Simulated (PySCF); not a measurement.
Isomers of C5H10F2Si.

All values: PBE0/pcSseg-1 (PySCF) at GFN2-xTB geometries, gas phase, one conformer each.

(1) Rank by the highest Hirshfeld charge on any atom, highest value first.
A. `[F:1][C@@H:2]1[CH2:3][CH2:4][CH2:5][CH2:6][Si@@H:7]1[F:8]` with F1–C2–C3–C4 -64°, C2–C3–C4–C5 -69°, C3–C4–C5–C6 69°, C4–C5–C6–Si7 -57°
B. `[F:1][CH:2]([F:3])[C@H:4]1[CH2:5][CH2:6][SiH2:7][CH2:8]1` with F1–C2–C4–C5 178°, C2–C4–C5–C6 174°, C4–C5–C6–Si7 -38°, C5–C6–Si7–C8 13°, C6–Si7–C8–C4 14°
C. `[CH3:1][CH2:2][Si@@H:3]([F:4])[CH2:5]/[CH:6]=[CH:7]/[F:8]` with C1–C2–Si3–F4 60°, C2–Si3–C5–C6 64°, Si3–C5–C6–C7 -111°
D. `[F:1][CH:2]([F:3])[C@@H:4]1[CH2:5][CH2:6][CH2:7][SiH2:8]1` with F1–C2–C4–C5 66°, C2–C4–C5–C6 -162°, C4–C5–C6–C7 51°, C5–C6–C7–Si8 -38°, C6–C7–Si8–C4 13°

(2) Rank by HOMO–LUMO gap, lowest first.
A. `[CH3:1][CH2:2][Si@@H:3]([F:4])[CH2:5]/[CH:6]=[CH:7]/[F:8]` with C1–C2–Si3–F4 60°, C2–Si3–C5–C6 64°, Si3–C5–C6–C7 -111°
B. `[F:1][C@@H:2]1[CH2:3][CH2:4][CH2:5][CH2:6][Si@@H:7]1[F:8]` with F1–C2–C3–C4 -64°, C2–C3–C4–C5 -69°, C3–C4–C5–C6 69°, C4–C5–C6–Si7 -57°
C. `[F:1][CH:2]([F:3])[C@H:4]1[CH2:5][CH2:6][SiH2:7][CH2:8]1` with F1–C2–C4–C5 178°, C2–C4–C5–C6 174°, C4–C5–C6–Si7 -38°, C5–C6–Si7–C8 13°, C6–Si7–C8–C4 14°

## Answers

(1) C (+0.450 e), A (+0.436 e), B (+0.349 e), D (+0.335 e).

(2) A (7.23 eV), B (8.36 eV), C (9.25 eV).

All values together:

```tsv
SMILES	μ (D)	HOMO (eV)	LUMO (eV)	lowest IAO charge (e)	highest IAO charge (e)	lowest Hirshfeld charge (e)	highest Hirshfeld charge (e)
FC(F)[C@H]1CC[SiH2]C1	2.17	-8.51	0.74	-0.545 (C)	+0.742 (Si)	-0.164 (C)	+0.349 (Si)
CC[Si@@H](F)C/C=C/F	0.67	-7.12	0.11	-0.562 (C)	+1.220 (Si)	-0.212 (F)	+0.450 (Si)
FC(F)[C@@H]1CCC[SiH2]1	2.47	-8.37	0.88	-0.544 (C)	+0.732 (Si)	-0.159 (C)	+0.335 (Si)
F[C@@H]1CCCC[Si@@H]1F	3.04	-7.88	0.48	-0.571 (C)	+1.204 (Si)	-0.205 (F)	+0.436 (Si)
```

Conformers: `[F:1][CH:2]([F:3])[C@H:4]1[CH2:5][CH2:6][SiH2:7][CH2:8]1` with F1–C2–C4–C5 178°, C2–C4–C5–C6 174°, C4–C5–C6–Si7 -38°, C5–C6–Si7–C8 13°, C6–Si7–C8–C4 14°; `[CH3:1][CH2:2][Si@@H:3]([F:4])[CH2:5]/[CH:6]=[CH:7]/[F:8]` with C1–C2–Si3–F4 60°, C2–Si3–C5–C6 64°, Si3–C5–C6–C7 -111°; `[F:1][CH:2]([F:3])[C@@H:4]1[CH2:5][CH2:6][CH2:7][SiH2:8]1` with F1–C2–C4–C5 66°, C2–C4–C5–C6 -162°, C4–C5–C6–C7 51°, C5–C6–C7–Si8 -38°, C6–C7–Si8–C4 13°; `[F:1][C@@H:2]1[CH2:3][CH2:4][CH2:5][CH2:6][Si@@H:7]1[F:8]` with F1–C2–C3–C4 -64°, C2–C3–C4–C5 -69°, C3–C4–C5–C6 69°, C4–C5–C6–Si7 -57°.

Cost: 4 timed runs behind this (PBE0/pcSseg-1 NMR shielding; inputs of 18 atoms) needed 25 to 92 s of wall time each, on one thread of Arm Neoverse V2 (where recorded). Some hosts were shared, so the times are rough.
